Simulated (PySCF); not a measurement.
Al(H)2(Me)(MeCN) (C₃H₈AlN), SMILES CC#N.[CH3][AlH2] (of its parts, which are bonded in the computed structure), neutral, multiplicity 1. Atoms are numbered in the order given.

```xyz
13

Al    -1.5286     0.4806     0.2622
H     -2.1356    -0.5879     1.2902
H     -2.2023     0.5479    -1.1898
C     -0.7677     2.1523     1.0074
H     -1.5744     2.8316     1.3375
H     -0.1676     2.7106     0.2673
H     -0.1277     1.9701     1.8888
C      2.3827    -1.7767    -0.8803
C      1.1614    -1.0755    -0.5245
N      0.1903    -0.5213    -0.2433
H      3.2548    -1.2264    -0.4963
H      2.4609    -1.8576    -1.9750
H      2.3733    -2.7869    -0.4440
```

Coordinates come from a B3LYP-D3(BJ)/def2-SVP optimisation. The structure was generated by enumeration; whether it is a known compound was not checked.

The numbers are results of HF/pcSseg-1 (PySCF), not measurements.

GIAO shieldings, no solvent; atoms alike by connectivity are averaged. δ = σ(ref) − σ: ¹H against TMS (σ = 31.99 ppm); ¹³C against TMS (σ = 192.6 ppm); ¹⁵N against NH3 (σ = 267.3 ppm), references at their B3LYP-D3(BJ)/def2-TZVP geometries, non-relativistic.

Question: Estimate the chemical shifts. (An estimate is asked for; the answer gives what the named calculation found.)

Answer: 
```tsv
nucleus	atoms	count	δ (ppm)
¹H	H2, H3	2	3.89
¹H	H11, H12, H13	3	2.69
¹H	H5, H6, H7	3	-0.40
¹³C	C9	1	133.4
¹³C	C8	1	3.8
¹³C	C4	1	-8.2
¹⁵N	N10	1	250.2
```
